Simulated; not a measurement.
Reactions of `C=C(C)CCC`.

Isolated molecules relaxed with PBE0-D4/def2-TZVP; ΔE leaves out vibrations. CCSD(T)/CBS is the MP2 limit (def2-TZVPP, def2-QZVPP) plus CCSD(T) − MP2 in def2-TZVPP, frozen cores. This one scheme is used for every species. One conformer a species, not always the lowest.

| reaction | HF/CBS(def2) (eV) | MP2/CBS(def2) (eV) | CCSD/CBS(def2) (eV) | CCSD(T)/CBS(def2) (eV) |
| --- | --- | --- | --- | --- |
| `C=C(C)CCC` + `F[Si](S)(Cl)Cl` → `CS[Si](F)(Cl)Cl` + `C=CCCC` | 0.18 | 0.21 | 0.21 | 0.21 |
| `C=C(C)CCC` + `CCS` → `CCSCC` + isobutene | 0.06 | -0.03 | 0.02 | 0.00 |
| `C=C(C)CCC` → `CC/C=C\CC` | 0.06 | 0.10 | 0.09 | 0.10 |
| `C=C(C)CCC` + CH₃NH₂ → `CCCNC` + propene | 0.30 | 0.41 | 0.36 | 0.37 |

Largest T1 diagnostic: 0.010, for `F[Si](S)(Cl)Cl`.

Wall-clock times of runs on species here: PBE0-D4/def2-TZVP vibrational analysis (7 runs), 25 s to 3.5 min each. They ran on 2 to 4 threads of various Arm Neoverse and Intel Xeon processors (where recorded). Some shared hosts; development build.
